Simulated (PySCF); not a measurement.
Al2(mu-OMe)2(H)4 (C2H10Al2O2), SMILES C[O][AlH2].C[O][AlH2] (of the two monomers; the molecule is their bridged dimer), neutral, multiplicity 1.

Coordinates come from a B3LYP-D3(BJ)/def2-SVP optimisation. The isomer is the one that the SMILES or the coordinates give; other isomers of the formula were not compared.

Calculation: TDA-ωB97X/def2-SVPD run with PySCF.

Vertical excitations. Gas-phase values at a fixed geometry. State labels are in the subgroup C2h.

```
state  symmetry  energy (eV)  λ (nm)      f                                              main pairs
-----  --------  -----------  ------  -----  ------------------------------------------------------
S1           Ag         6.47     192  0.000                      HOMO→LUMO 76 %, HOMO−1→LUMO+3 18 %
S2           Au         6.69     185  0.000                      HOMO−1→LUMO 61 %, HOMO→LUMO+3 33 %
S3           Bu         7.58     164  0.134                      HOMO→LUMO+4 68 %, HOMO→LUMO+1 11 %
S4           Bg         7.85     158  0.000                    HOMO−1→LUMO+4 64 %, HOMO→LUMO+8 14 %
S5           Bu         8.00     155  0.003    HOMO−3→LUMO 62 %, HOMO→LUMO+1 12 %, HOMO→LUMO+4 11 %
S6           Bu         8.11     153  0.288  HOMO→LUMO+1 48 %, HOMO−1→LUMO+2 19 %, HOMO−3→LUMO 16 %
T1           Ag         6.19     200      0                      HOMO→LUMO 70 %, HOMO−1→LUMO+3 20 %
T2           Au         6.37     194      0                      HOMO−1→LUMO 58 %, HOMO→LUMO+3 31 %
```
Triplets are in the Tamm–Dancoff approximation.
